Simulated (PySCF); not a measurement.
Computed spin Hamiltonian

Compound: C5H11Si2 (doublet state).
Z-matrix (Å and degrees, GFN2-xTB geometry), rows numbered from 1:
```
C 
C   1  1.3246
C   2  1.4968  1  121.54
Si  2  1.8936  1  122.05  3  -179.50
C   4  1.8774  2  113.50  1   136.78
Si  5  1.8742  4   96.54  2   109.53
C   6  1.9208  5   84.99  4     4.09
H   1  1.0771  2  121.96  3   179.53
H   1  1.0808  2  122.22  3    -0.44
H   3  1.0890  2  111.50  1     4.55
H   3  1.0886  2  110.36  1   125.75
H   3  1.0895  2  109.69  1  -116.22
H   4  1.4692  2  109.07  1     3.50
H   5  1.0791  4  131.40  2   -81.82
H   6  1.4686  5  115.37  4  -110.42
H   6  1.4673  5  116.37  4   120.16
H   7  1.0867  4  115.42  2    10.71
H   7  1.0864  4  113.12  2   133.50
```

The hyperfine couplings belong to this conformer and change with its torsions.

As a line formula: `C=C(C)[Si@H]1[CH][SiH2]C1` [radical].

Computed with PySCF 2.14.0, UKS B3LYP, pcH-1 on C H Si, non-relativistic, mean-field spin-orbit, GIAO. Geometry: GFN2-xTB, one conformer, isolated molecule. The geometry wasn't refined by DFT: couplings that depend on bond lengths, twists or pyramidal angles can differ widely from those at the functional's own minimum. No stability test was run, so a lower SCF solution isn't excluded.

- g1, g2, g3: 2.00222, 2.00272, 2.00297
- g_iso: 2.00264
- Form of g: rhombic: the two nearest values differ by 33 % of g3 − g1
- ⟨S²⟩: 0.7535 (exact 0.7500)
- α and β electrons: 35, 34
- HOMO–LUMO gap, α and β orbitals: 5.99, 4.16 eV
- Basis functions: 305

Hyperfine couplings atom by atom, in mT; T1 to T3 are the principal values of the dipolar part; ρ(0) is the spin density at the nucleus (MHz turned into mT with g_iso):

```
atom  isotope  a_iso  of which spin–orbit     T1     T2    T3  Mulliken spin population  ρ(0) (bohr⁻³)
  C1      13C   0.01                 0.00  -0.04  -0.01  0.05                      0.00         0.0001
  C2      13C   0.88                 0.00  -0.11  -0.08  0.19                      0.02         0.0219
  C3      13C  -0.01                 0.00  -0.03   0.00  0.03                      0.00        -0.0002
 Si4     29Si   1.35                 0.00  -0.09  -0.02  0.11                     -0.01        -0.0427
  C5      13C   2.67                 0.00  -2.51  -2.44  4.94                      0.97         0.0666
 Si6     29Si   1.47                 0.00  -0.10  -0.01  0.11                     -0.04        -0.0465
  C7      13C   0.04                 0.00  -0.05  -0.03  0.08                      0.00         0.0010
  H8       1H   0.04                 0.00  -0.04  -0.03  0.06                      0.00         0.0002
  H9       1H   0.15                 0.00  -0.03  -0.02  0.05                      0.00         0.0009
 H10       1H  -0.02                 0.00  -0.04  -0.03  0.07                      0.00        -0.0001
 H11       1H   0.01                 0.00  -0.06  -0.05  0.11                      0.00         0.0000
 H12       1H   0.06                 0.00  -0.12  -0.08  0.20                      0.00         0.0004
 H13       1H   1.50                 0.00  -0.10  -0.07  0.17                      0.02         0.0094
 H14       1H  -1.87                 0.00  -1.20  -0.04  1.24                     -0.03        -0.0118
 H15       1H   2.15                 0.00  -0.11  -0.06  0.17                      0.03         0.0135
 H16       1H   1.89                 0.00  -0.11  -0.07  0.17                      0.03         0.0118
 H17       1H   0.43                 0.00  -0.06  -0.06  0.12                      0.01         0.0027
 H18       1H   0.00                 0.00  -0.07  -0.07  0.15                      0.00         0.0000
```

The largest Mulliken spin population is on C5 (+0.97). The angles at C5 add up to 358.9°, so it is planar; its axial dipolar tensor and the negative coupling of its proton fit spin in a p orbital normal to that plane.

Axes: g3 points within 7° of the C5–H14 bond.

Under fast tumbling the dipolar parts average out, and these isotropic splittings remain (the largest six): 1 × 1H (H15, I = 1/2, 2 lines) with 2.15 mT, 1 × 1H (H16, I = 1/2, 2 lines) with 1.89 mT, 1 × 1H (H14, I = 1/2, 2 lines) with 1.87 mT, 1 × 1H (H13, I = 1/2, 2 lines) with 1.50 mT, 1 × 1H (H17, I = 1/2, 2 lines) with 0.43 mT and 1 × 1H (H9, I = 1/2, 2 lines) with 0.15 mT.

The 13C coupling of C5 (74.8 MHz) shows only in satellite lines or after enrichment, since that isotope makes up about 1.07 % of natural carbon.

The 29Si coupling of Si6 (41.3 MHz) shows only in satellite lines or after enrichment, since that isotope makes up about 4.7 % of natural silicon.

The PySCF run behind this (18 atoms in its input) took 2.2 min of wall time on one thread of AMD EPYC, with a peak memory of 1 GiB. The host was shared, so the time is rough.
